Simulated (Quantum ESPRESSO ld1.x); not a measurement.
Question: Fr47+, 40 electrons, occupied as [Kr] 4d4. Calculated with ld1.x of Quantum ESPRESSO 7.5: non-relativistic Kohn-Sham, LDA (Slater exchange, VWN5 correlation), spin-unpolarised, spherical densities, point nucleus; relativity is left out, which matters for an element this heavy. Some entries of the table are withheld. Estimate them.

| orbital | occ. | eigenvalue (eV) | r(max) (bohr) | <r> (bohr) |
|---|---|---|---|---|
| 1s | 2 | -91639.537 | 0.012 | (1) |
| 2s | 2 | -17580.851 | 0.063 | 0.07292 |
| 2p | 6 | -17057.915 | 0.049 | 0.06153 |
| 3s | 2 | -5964.755 | 0.169 | 0.1801 |
| 3p | 6 | -5719.338 | (2) | 0.1708 |
| 3d | 10 | (3) | (4) | (5) |
| 4s | 2 | (6) | 0.350 | 0.3547 |
| 4p | 6 | -2696.187 | 0.344 | 0.3502 |
| 4d | 4 | -2497.986 | 0.328 | 0.3370 |

Answer: 
(1) 1s <r> (bohr): 0.01740
(2) 3p r(max) (bohr): 0.159
(3) 3d eigenvalue (eV): -5266.450
(4) 3d r(max) (bohr): 0.124
(5) 3d <r> (bohr): 0.1482
(6) 4s eigenvalue (eV): -2807.232

Time and hardware: the run behind this took 1.1 s (wall time) on one thread (processor not recorded).
